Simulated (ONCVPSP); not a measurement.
# Pseudopotential generation for thallium (Tl): ONCV, PBE, fully relativistic.

ONCVPSP 4.0.1 was run on this input:

```
# ATOM AND REFERENCE CONFIGURATION
# atsym  z   nc   nv     iexc    psfile
  Tl 81.00   11    4        4      upf
#
#   n    l    f
    1    0    2.00
    2    0    2.00
    2    1    6.00
    3    0    2.00
    3    1    6.00
    3    2   10.00
    4    0    2.00
    4    1    6.00
    4    2   10.00
    4    3   14.00
    5    0    2.00
    5    1    6.00
    5    2   10.00
    6    0    2.00
    6    1    0.50
#
# PSEUDOPOTENTIAL AND OPTIMIZATION
# lmax
    2
#
#   l,   rc,      ep,       ncon, nbas, qcut
    0    1.70    0.00    4    7    3.40
    1    0.40    0.00    5    8   41.60
    2    2.10    0.00    4    9    6.10
#
# LOCAL POTENTIAL
# lloc, lpopt,  rc(5),   dvloc0
    4    5    0.35    0.00
#
# VANDERBILT-KLEINMAN-BYLANDER PROJECTORs
# l, nproj, debl
    0    3    0.60
    1    2    1.00
    2    2    1.70
#
# MODEL CORE CHARGE
# icmod, fcfact, rcfact
    3    4.00    1.75
#
# LOG DERIVATIVE ANALYSIS
# epsh1, epsh2, depsh
   -4.00    5.00    0.02
#
# OUTPUT GRID
# rlmax, drl
    6.00    0.01
#
# TEST CONFIGURATIONS
# ncnf
    4
# nvcnf
#   n    l    f
    4
    5    1    6.00
    5    2   10.00
    6    0    2.00
    6    1    1.00
#
    4
    5    1    6.00
    5    2   10.00
    6    0    2.00
    6    1    0.00
#
    4
    5    1    6.00
    5    2   10.00
    6    0    1.00
    6    1    0.00
#
    4
    5    1    6.00
    5    2   10.00
    6    0    1.00
    6    1    1.00
#
```

Command:

```bash
oncvpspr.x < Tl.dat > Tl.out
```

Resulting log (shortened: citation, most of the input echo, consistency checks and plot data are left out):

```
ONCVPSP  (Optimized Norm-Conservinng Vanderbilt PSeudopotential)
relativistic version 4.0.1

#   n    l    f        energy (Ha)
    1    0    2.00    -3.1418412D+03
    2    0    2.00    -5.5901131D+02
    2    1    6.00    -4.6058052D+02    -5.3650505D+02
    3    0    2.00    -1.3350849D+02
    3    1    6.00    -1.0650222D+02    -1.2338202D+02
    3    2   10.00    -8.6233362D+01    -8.9837163D+01
    4    0    2.00    -2.9893532D+01
    4    1    6.00    -2.1430349D+01    -2.5534020D+01
    4    2   10.00    -1.3562893D+01    -1.4328299D+01
    4    3   14.00    -4.2272260D+00    -4.3962162D+00
    5    0    2.00    -4.9257980D+00
    5    1    6.00    -2.7217633D+00    -3.4645268D+00
    5    2   10.00    -6.6170890D-01    -7.4255507D-01
    6    0    2.00    -4.6793278D-01
    6    1    0.50    -1.7656047D-01    -2.2205244D-01

Reference configufation results
  iterations    25
  all-electron total energy (Ha)   -2.02887895D+04

Begin loop to  construct optimized pseudo wave functions
and semi-local pseudopoentials for all angular momenta

   Wellstate for l =  0  n =  7 kap= -1
     eigenvalue =   0.1321
     asymptotic potential =   0.6321
     half-point radius =  6.4586

   Wellstate for l =  0  n =  8 kap= -1
     eigenvalue =   0.7321
     asymptotic potential =   1.2321
     half-point radius =  6.3150

Calculating optimized projector #   1

 for l=   0

    Fraction of norm inside rc  0.176310
    Optimizing pswf for qcut=   3.40 a_B^-1,  ecut=   5.78 Ha

optimize: ERROR ps0norm > uunorm, code will stop
```

The run stopped because the continuity conditions at rc already need more norm inside rc than the all-electron wave has, so norm conservation cannot be met.

The run took about 0.28 s on one core of a shared server CPU.
